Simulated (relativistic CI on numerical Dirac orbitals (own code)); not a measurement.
**Slater and spin-orbit integrals, U82+**

Method of calculation: Dirac-Coulomb-Breit CI, orbitals from a KLI potential per configuration, a model potential for QED, unscaled Slater integrals (own radial code, finite nucleus).

Slater integrals F^k, G^k are unscaled and averaged over j, outside the closed core 1s2; ζ comes from projecting the Hamiltonian with its Breit term on Σ l·s of the shell.

- 2s²2p⁵3s: ζ(2p) = 2.1003e+07, G^1(2p,3s) = 201980 cm⁻¹; <r>(2p) = 0.05138, <r^2>(2p) = 0.003263, <r>(3s) = 0.135, <r^2>(3s) = 0.02096 (bohr units).
- 2s²2p⁵3p: ζ(2p) = 2.1003e+07, F^2(2p,3p) = 517700, G^0(2p,3p) = 217470, G^2(2p,3p) = 229090, ζ(3p) = 5.9044e+06 cm⁻¹; <r>(2p) = 0.05139, <r^2>(2p) = 0.003265, <r>(3p) = 0.1348, <r^2>(3p) = 0.02121 (bohr units).
- 2s²2p⁵3d: ζ(2p) = 2.102e+07, F^2(2p,3d) = 644230, G^1(2p,3d) = 598260, G^3(2p,3d) = 345270, ζ(3d) = 773640 cm⁻¹; <r>(2p) = 0.05139, <r^2>(2p) = 0.003265, <r>(3d) = 0.1205, <r^2>(3d) = 0.01672 (bohr units).

Averages of the first 10 configurations, taken without configuration mixing, which lowers the lowest level and can move excited configurations by several eV; other configurations of the list can lie among them:

```json
{"Configuration": "2s²2p⁶", "Parity": "even", "States": "1", "Average energy above the lowest level (eV)": "1.4"}
{"Configuration": "2s²2p⁵3s", "Parity": "odd", "States": "12", "Average energy above the lowest level (eV)": "14161.6"}
{"Configuration": "2s²2p⁵3p", "Parity": "even", "States": "36", "Average energy above the lowest level (eV)": "15107.6"}
{"Configuration": "2s²2p⁵3d", "Parity": "odd", "States": "60", "Average energy above the lowest level (eV)": "15835.2"}
{"Configuration": "2s2p⁶3s", "Parity": "even", "States": "4", "Average energy above the lowest level (eV)": "17469.1"}
{"Configuration": "2s2p⁶3p", "Parity": "odd", "States": "12", "Average energy above the lowest level (eV)": "18406.1"}
{"Configuration": "2s2p⁶3d", "Parity": "even", "States": "20", "Average energy above the lowest level (eV)": "19134.1"}
{"Configuration": "2s²2p⁵4s", "Parity": "odd", "States": "12", "Average energy above the lowest level (eV)": "19850.2"}
{"Configuration": "2s²2p⁵4p", "Parity": "even", "States": "36", "Average energy above the lowest level (eV)": "20237.9"}
{"Configuration": "2s²2p⁵4d", "Parity": "odd", "States": "60", "Average energy above the lowest level (eV)": "20532.7"}
```

The run behind this took 1.1 s on one thread (processor not recorded).
